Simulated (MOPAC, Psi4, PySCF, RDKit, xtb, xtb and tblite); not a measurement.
Two geometries of C₁₂H₁₀S, SMILES C=Cc1ccccc1-c1cccs1, relaxed at GFN2-xTB with one dihedral held; other torsions can differ between them too.

Structure A

```
23

C     -1.6836     2.4963    -0.3338
C     -0.9968     1.5456     0.2849
C     -1.1740     0.1014     0.1391
C     -0.0447    -0.6986     0.3187
C     -0.0772    -2.0622     0.1033
C     -1.2599    -2.6642    -0.2927
C     -2.4029    -1.9000    -0.4205
C     -2.3898    -0.5266    -0.1828
C     -3.6668     0.1779    -0.1989
C     -4.1922     1.0042     0.7520
C     -5.5009     1.4369     0.4529
C     -5.9629     0.9343    -0.7199
S     -4.8111    -0.0896    -1.4812
H     -1.4532     3.5378    -0.1859
H     -2.4749     2.2797    -1.0300
H     -0.1802     1.8294     0.9388
H      0.8857    -0.2259     0.6008
H      0.8168    -2.6526     0.2391
H     -1.2965    -3.7266    -0.4817
H     -3.3381    -2.3699    -0.6904
H     -3.6561     1.2882     1.6398
H     -6.0713     2.0924     1.0866
H     -6.9113     1.0978    -1.1917
```

Structure B

```
23

C      1.8012     2.4194    -0.3816
C      1.0977     1.5225     0.2970
C      1.1627     0.0764     0.1027
C      2.3446    -0.5209    -0.3331
C      2.4597    -1.8917    -0.4508
C      1.3867    -2.7043    -0.1199
C      0.2027    -2.1342     0.3007
C      0.0625    -0.7501     0.4001
C     -1.2290    -0.2001     0.7746
C     -1.8571     0.9217     0.3085
C     -3.1327     1.1240     0.8747
C     -3.4679     0.1584     1.7677
S     -2.2373    -1.0286     1.9282
H      1.7301     3.4717    -0.1649
H      2.4492     2.1461    -1.1976
H      0.4329     1.8538     1.0850
H      3.1965     0.1059    -0.5498
H      3.3882    -2.3285    -0.7876
H      1.4726    -3.7782    -0.1937
H     -0.6424    -2.7618     0.5460
H     -1.4324     1.5636    -0.4425
H     -3.7708     1.9530     0.6249
H     -4.3663     0.0634     2.3446
```

Q: Which is lower in energy at the level B3LYP-D3(BJ)/def2-SVP // GFN2-xTB run with Psi4 1.11, and by how much?

A: B is lower, by 3.00 kcal/mol (dihedral C1–C2–C3–C4: 150° in A, 30° in B).

E(B) − E(A) in kcal/mol at the other levels, on the same two geometries: GFN2-xTB (xtb and tblite) -1.90; MMFF94 // GFN2-xTB (RDKit) -1.41; B3LYP/def2-SVP // GFN2-xTB (Psi4) -3.73; PBE/def2-SVP // GFN2-xTB (Psi4) -3.59; PBE-D3(BJ)/def2-SVP // GFN2-xTB (Psi4) -3.15; UFF // GFN2-xTB (RDKit) -1.36; AM1, restricted, heats of formation // GFN2-xTB (MOPAC) -2.82; PM3, restricted, heats of formation // GFN2-xTB (MOPAC) -2.23; GFN1-xTB // GFN2-xTB (xtb) -1.87; restricted B3LYP/6-31G*, spherical d, density fitting // GFN2-xTB (PySCF) -4.01; restricted LDA (SVWN5)/6-31G*, spherical d, density fitting // GFN2-xTB (PySCF) -4.08.
